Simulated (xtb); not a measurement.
The aim was a calculation of O4Ru, charge -1, doublet, geometry from GFN2-xTB (such geometries of metal compounds can be far from the true shape) (the multiplicity is a formal guess), atoms displaced at random by about 0.06 Å a coordinate with GFN2-xTB run with xtb.

Input for xtb:
```
$ xtb mol.xyz --gfn 2 --chrg -1 --uhf 1 --ohess --iterations 3 --json

# file mol.xyz
5

Ru    -0.05403385     0.04102643    -0.11773638
O      1.20630053     0.80242833    -0.80665017
O      0.76172911    -0.93159405     0.99809705
O     -1.01244095    -1.15079686    -0.71507263
O     -0.96918494     1.30497311     0.47754181
```

It wrote (shortened):

```
          :  Broyden damping             0.4000000          :
          :  net charge                         -1          :
          :  unpaired electrons                  1          :
          ...................................................

 iter      E             dE          RMSdq      gap      omega  full diag
   1    -18.7594659 -0.187595E+02  0.135E+01    0.87       0.0  T
   2    -18.0120359  0.747430E+00  0.187E+01    0.68       1.0  T
   3    -19.5543618 -0.154233E+01  0.412E+00    0.79       1.0  T

   *** convergence criteria cannot be satisfied within 3 iterations ***

         #    Occupation            Energy/Eh            Energy/eV
      -------------------------------------------------------------
         1        2.0000           -0.5567921             -15.1511
       ...           ...                  ...                  ...
        11        2.0000           -0.3231580              -8.7936
        12        2.0000           -0.3204136              -8.7189
        13        2.0000           -0.3193698              -8.6905
        14        2.0000           -0.2981174              -8.1122
        15        2.0000           -0.2899709              -7.8905
        16        2.0000           -0.2854957              -7.7687
ERROR STOP

Error termination. Backtrace:
        17        1.0000           -0.1924188              -5.2360 (HOMO)
        18        0.0000           -0.1635688              -4.4509 (LUMO)
        19                         -0.1299140              -3.5351
        20                         -0.1102685              -3.0006
        21                         -0.0288565              -0.7852
        22                          0.4294571              11.6861
       ...                                ...                  ...
        25                          0.7064857              19.2245
      -------------------------------------------------------------
                  HL-Gap            0.0288500 Eh            0.7850 eV
             Fermi-level           -0.2084755 Eh           -5.6729 eV

########################################################################
[ERROR] Program stopped due to fatal error
-3- Single point calculation terminated
-2- xtb_calculator_singlepoint: Electronic structure method terminated
-1- scf: Self consistent charge iterator did not converge
########################################################################

abnormal termination of xtb
```

### Question
Find the mistake and give the fix.

### Answer
--iterations 3 is too few SCF cycles. The run doesn't converge: `-1- scf: Self consistent charge iterator did not converge`. Mend: leave the default.
```diff
-$ xtb mol.xyz --gfn 2 --chrg -1 --uhf 1 --ohess --iterations 3 --json
+$ xtb mol.xyz --gfn 2 --chrg -1 --uhf 1 --ohess --json
```
The mended run converges to -19.51410 Eh.
